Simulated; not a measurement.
Species: Rf. Configuration: [Rn] 5f14 6d1.5 7s2 7p0.5 (fractional occupations, a model configuration). All-electron calculation, scalar-relativistic Kohn-Sham, LDA (Slater exchange, Perdew-Wang correlation), spin-unpolarised, spherical densities, finite nucleus; Fermi nuclear charge, rms radius 5.95 fm (estimated from 0.836 A^(1/3) + 0.57 fm). Program: a radial shooting solver on a logarithmic mesh with Libxc functionals.

Local quantities along the radius. ELF = 1/(1 + alpha^2) is the electron localisation function; alpha = (tau - tau_W)/tau_unif compares the Pauli kinetic energy density with that of the uniform gas; r v_xc is r times the local exchange-correlation potential (hartree bohr); s = |grad rho|/(2 (3 pi^2)^(1/3) rho^(4/3)) is the reduced gradient; 4 pi r^2 rho is in e/bohr. tau is taken from the large components.

| r (bohr) | ELF | alpha | r v_xc | s | 4 pi r^2 rho |
|---|---|---|---|---|---|
| 0.001558 | 0.999 | 0.02701 | -0.2017 | 0.8068 | 68.98 |
| 0.002163 | 0.999 | 0.03755 | -0.2488 | 0.7403 | 93.14 |
| 0.003027 | 0.997 | 0.05749 | -0.3029 | 0.7062 | 120.1 |
| 0.004202 | 0.991 | 0.09739 | -0.3587 | 0.7047 | 143.5 |
| 0.00588 | 0.964 | 0.1922 | -0.4134 | 0.7327 | 156.8 |
| 0.008162 | 0.846 | 0.4261 | -0.4585 | 0.7696 | 153.8 |
| 0.01142 | 0.518 | 0.9652 | -0.4972 | 0.7324 | 139.8 |
| 0.01598 | 0.335 | 1.408 | -0.5537 | 0.4955 | 137.6 |
| 0.02219 | 0.516 | 0.9681 | -0.6601 | 0.2928 | 167.5 |
| 0.03105 | 0.740 | 0.5931 | -0.7941 | 0.3350 | 208.0 |
| 0.0431 | 0.650 | 0.7331 | -0.8768 | 0.4619 | 200.8 |
| 0.06031 | 0.354 | 1.350 | -0.9272 | 0.3707 | 168.6 |
| 0.0844 | 0.569 | 0.8707 | -1.092 | 0.1990 | 196.1 |
| 0.1172 | 0.668 | 0.7048 | -1.223 | 0.3697 | 196.8 |
| 0.1639 | 0.330 | 1.426 | -1.224 | 0.3249 | 139.2 |
| 0.2276 | 0.633 | 0.7611 | -1.426 | 0.1900 | 157.4 |
| 0.3185 | 0.601 | 0.8143 | -1.444 | 0.4789 | 114.6 |
| 0.4457 | 0.316 | 1.472 | -1.314 | 0.3188 | 59.85 |
| 0.6186 | 0.641 | 0.7488 | -1.457 | 0.3003 | 57.64 |
| 0.8657 | 0.497 | 1.005 | -1.407 | 0.4688 | 35.62 |
| 1.202 | 0.491 | 1.018 | -1.287 | 0.5567 | 18.52 |
| 1.682 | 0.416 | 1.186 | -1.100 | 0.8357 | 7.545 |
| 2.334 | 0.212 | 1.931 | -0.9026 | 0.9802 | 2.654 |
| 3.267 | 0.366 | 1.315 | -0.8135 | 0.9969 | 1.223 |
| 4.571 | 0.320 | 1.457 | -0.7014 | 1.598 | 0.4780 |
| 6.346 | 0.069 | 3.683 | -0.5308 | 2.792 | 0.1207 |
| 8.88 | 0.012 | 9.215 | -0.3527 | 5.436 | 0.01974 |
| 12.33 | 0.001 | 27.55 | -0.1948 | 13.93 | 0.001860 |

On this mesh the ELF has minima near r = 0.016, 0.060, 0.16, 0.45, 2.3 bohr, which separate the shells, and maxima near 0.031 (0.74), 0.099 (0.69), 0.27 (0.71), 0.62 (0.64), 1.4 (0.49), 3.9 (0.42).

Run time: the run behind this took 0.22 s of wall time on one thread (processor not recorded).
